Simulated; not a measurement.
Reactions of FH3O2Si (`O[SiH](O)F`).

Isolated molecules relaxed with PBE0-D4/def2-TZVP; ΔE leaves out vibrations. CCSD(T)/CBS is the MP2 limit (def2-TZVPP, def2-QZVPP) plus CCSD(T) − MP2 in def2-TZVPP, frozen cores. Small cases extrapolate CCSD(T) itself. DFT in def2-TZVPP. Open shells (•) are unrestricted, without spin–orbit coupling. For Ge outer-core shells are correlated without core-valence functions, which leaves a few kJ/mol of doubt a bond. Scalar relativity is left out up to krypton. One conformer a species, not always the lowest.

| reaction | CCSD(T)/CBS(def2) (kJ/mol) |
| --- | --- |
| `O[SiH](O)F` + H₂S → `O[SiH](O)S` + H–F | ? |
| `O[SiH](O)F` + `[CH3][Al]([Cl])[BH]O` → `[CH3][Al]([Cl])[SiH](O)F` + `OBO` | ? |
| `O[SiH](O)F` + `OC[SiH2]CCl` → `O[SiH](O)CCl` + `OC[SiH2]F` | 26 |
| `O[SiH](O)F` + `C[SiH2]O` → `C[SiH](O)[SiH](O)O` + H–F | 181 |
| `O[SiH](O)F` → `OO` + `F[SiH]` | 790 |
| `O[SiH](O)F` + `[NH2][Ge]([F])([F])[F]` → `N[SiH](O)F` + `[OH][Ge]([F])([F])[F]` | 37 |
| `O[SiH](O)F` + `C=C[SiH2][AlH2]` → `C=C[SiH2][Si](O)(O)F` + `[AlH3]` | 15 |
| `O[SiH](O)F` → `[OH]`• + `O[SiH]F`• | 595 |
| `O[SiH](O)F` + `N[SiH](Cl)Cl` → `O[SiH](O)N[SiH](Cl)Cl` + H–F | 80 |
| `O[SiH](O)F` + `C=[C]([AlH2])BO` → `OB[SiH](O)F` + `C=[C](O)[AlH2]` | ? |

(1) Fill in the missing values. (Best estimate.)

Largest T1 diagnostic: 0.015, for `F[SiH]`.

Extrapolated directly: `O[SiH](O)F` → `OO` + `F[SiH]`.

Results:

(1) The program gave: `O[SiH](O)F` + H₂S → `O[SiH](O)S` + H–F: +97.7 kJ/mol; `O[SiH](O)F` + `[CH3][Al]([Cl])[BH]O` → `[CH3][Al]([Cl])[SiH](O)F` + `OBO`: -34.9 kJ/mol; `O[SiH](O)F` + `C=[C]([AlH2])BO` → `OB[SiH](O)F` + `C=[C](O)[AlH2]`: +236.7 kJ/mol.

Wall-clock times of runs on species here (2 to 14 atoms): PBE0-D4/def2-TZVPP single point (27 runs), 0.15 to 5.5 s each on 2 to 4 threads, plus one NVIDIA H100 GPU for 3 of the runs; PBE0-D4/def2-TZVP vibrational analysis (20 runs), 1.2 s to 3.4 min each on 2 to 4 threads. They ran on various AMD EPYC, Arm Neoverse and Intel Xeon processors (where recorded). Some hosts and some GPUs were shared, so the times are rough. The program was a development build.
